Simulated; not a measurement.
Trial structure: Si(Me)(OEt)3, multiplicity 3.

```xyz
29

C     -2.4911    -2.8844     0.9975
C     -2.2653    -1.4598     0.5282
O     -0.9274    -1.3302     0.1078
Si    -0.2049    -0.0689    -0.6394
C     -0.7221     0.1828    -2.4547
O     -0.4640     1.2029     0.2752
C      0.0690     2.5157     0.1291
C     -0.4222     3.3961     1.3211
O      1.3858    -0.4571    -0.7840
C      2.2572    -0.9045     0.2397
C      3.6585    -0.7546    -0.2101
H     -1.7755    -3.1582     1.7544
H     -3.4588    -3.0257     1.3067
H     -2.2948    -3.5636     0.1725
H     -2.9444    -1.2445    -0.2537
H     -2.4185    -0.7878     1.3598
H     -0.1757     0.9673    -2.9394
H     -0.5935    -0.6734    -3.0679
H     -1.7734     0.3944    -2.5218
H      1.1789     2.4450     0.1154
H     -0.2528     2.9400    -0.8012
H      0.0120     4.3950     1.2244
H     -1.4989     3.4531     1.3401
H     -0.0795     2.9242     2.2182
H      2.0816    -0.3436     1.1159
H      1.9909    -1.9341     0.4522
H      3.8571    -1.3506    -1.1157
H      4.4027    -1.1308     0.5455
H      3.8690     0.2549    -0.4158
```
Charge 0, spin multiplicity 3.

Method: PBE0/def2-SVP, unrestricted.

After 84 energy evaluations the energy has fallen by 435.7 kJ/mol and it ends as a complex of C7H17O3Si + H (closest contact H20···H25 3.1 Å), SMILES C[CH]O[Si](C)(OCC)OCC.[H]. Against the intended bonding: No longer counted as bonds: C10–H25 (1.06 → 4.09 Å). The end point (C1): very flat minimum (lowest mode 14 cm⁻¹; its symmetry is not resolved).

Final geometry:
```xyz
29

C     -1.6702    -2.3317     1.3823
C     -2.2657    -1.5552     0.2276
O     -1.3387    -1.3852    -0.8222
Si    -0.3954    -0.0845    -1.1776
C     -0.6172     0.4698    -2.9280
O     -0.7966     1.0711    -0.0585
C     -0.1401     2.2989     0.1523
C     -0.5898     2.8981     1.4644
O      1.2230    -0.4805    -1.0389
C      1.8025    -1.2487    -0.0786
C      3.2825    -1.2591    -0.0629
H     -0.8336    -1.7783     1.8360
H     -2.4279    -2.5064     2.1620
H     -1.2944    -3.3088     1.0422
H     -3.1327    -2.0986    -0.1855
H     -2.6275    -0.5742     0.5805
H      0.1141     1.2489    -3.1913
H     -0.4740    -0.3758    -3.6173
H     -1.6291     0.8732    -3.0824
H      0.9560     2.1521     0.1579
H     -0.3663     2.9963    -0.6773
H     -0.0969     3.8664     1.6399
H     -1.6786     3.0569     1.4635
H     -0.3434     2.2252     2.2993
H      3.0642     1.7226     2.4296
H      1.2225    -2.1129     0.2674
H      3.7091    -1.7195    -0.9777
H      3.6573    -1.8263     0.8015
H      3.6872    -0.2342    -0.0083
```

At this level the state lies 406.1 kJ/mol above the end found at multiplicity 1. At the end point <S²> = 2.00. Which piece holds the spin is not read from the run. Distances between the pieces and their soft modes are only loosely converged. Bonds are judged by distance (1.2 times the sum of covalent radii, 1.32 for bridging hydrogen, 1.5 where pieces are held stiffly; atoms across a flat four-ring of two O, N, S or halogen bridges, and doubly bridged s-block atoms, are not joined).
